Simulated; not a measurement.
Input (RI-MP2/def2-TZVPPD):
A basis named .json is the Basis Set Exchange file of that set.

Input:
```yaml
crystal:
  periodic: [false, false, false]
  atoms:
    - {symbol: Hg, position_ang: [-0.00000000, -0.00000000, -1.35891405]}
    - {symbol: Hg, position_ang: [0.00000000, 0.00000000, 1.35891405]}
basis:
  gaussian:
    orbitals: def2-TZVPPD.json
    fitting: {mean_field: def2-universal-jkfit, correlation: def2-TZVPPD-RIFIT.json}
total_charge: 1
magnetization: {spin_polarized: true, initial_magnetization: 1}
correlation: {method: mp2, electrons: outside_noble_gas}
```

End of the output:

```
integrals: 0.06 GiB planned
494 factors; integrals over basis functions are off by at most 2.9e-1 eV
386 factors; integrals over basis functions are off by at most 9.4e-1 eV
mean field: 0.31 GiB planned
mean field evaluation 1: about -8294.5959 eV, gradient 7.5e0 eV
mean field evaluation 2: about -8294.8102 eV, gradient 4.9e0 eV
mean field evaluation 4: about -8294.9441 eV, gradient 6.0e-1 eV
mean field evaluation 8: about -8294.9523 eV, gradient 8.7e-7 eV
mean field -8294.95230144 eV, -304.8338745574 hartree, gradient 8.7e-7 eV, S^2 0.811217; 0 other end points of the search recorded, 0 dependent functions left out
8 core orbitals not correlated
reference -8294.95230144 eV, -304.8338745574 hartree; 12, 11 occupied and 104, 105 virtual orbitals, 386 factors
second order -22.45450174 eV of doubles, -0.00000000 eV of singles
Total energy: -8317.40680318 eV, -305.6590622761 hartree
```

This state (charge 1, doublet) is run at the relaxed geometry of the species with charge 2 and multiplicity 1.
